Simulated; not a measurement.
Gas-phase electronic energies from the program, PBE0-D4/def2-TZVP geometries. CBS: MP2 limit from def2 TZ/QZ plus the TZ coupled-cluster correction, frozen cores. This one scheme is used for every species. For Ge outer-core shells are correlated without core-valence functions, which leaves a few kJ/mol of doubt a bond. Scalar relativity is left out up to krypton. One conformer a species, not always the lowest.

`B[CH2][GeH2][SiH3]` + HCl → `[SiH3][GeH2][Cl]` + `BC`  (ligand exchange at a Ge–C bond)

```tsv
species	CCSD(T)/CBS(def2) energy (Eh)
`B[CH2][GeH2][SiH3]`	-2433.43425
HCl	-460.38127
`[SiH3][GeH2][Cl]`	-2828.00643
`BC`	-65.83255
```

Task: Work out ΔE.

Result: ΔE = (-2828.00643) + (-65.83255) − (-2433.43425) − (-460.38127) = -0.02346 Eh = -61.6 kJ/mol.

Largest T1 diagnostic among the species: 0.012.

The D4 term adds +9.0 kJ/mol with B3LYP and +5.0 kJ/mol with PBE0; it sums over pairs of atoms, weighted by their polarisabilities, and B3LYP, whose exchange is more repulsive, gets the larger term. From PBE to PBE0 (25 % exact exchange), in def2-TZVPP and without D4, ΔE moves by −3.7 kJ/mol. In def2-TZVPP, CCSD(T) changes the Hartree–Fock value by +46.9 kJ/mol (the triples alone add +5.9 kJ/mol) and MP2 changes it by +47.7 kJ/mol.

B3LYP here is the variant with VWN-RPA as its local correlation; programs differ in this.

Wall-clock times of runs on species here (2 to 13 atoms): PBE0-D4/def2-TZVPP single point (4 runs), 0.2 to 6.5 s each; CCSD(T)/def2-TZVPP single point (4 runs), 0.25 s to 4.8 min each. They ran on 2 to 4 threads of Arm Neoverse V1 (where recorded). Some hosts were shared, so the times are rough. The program was a development build.
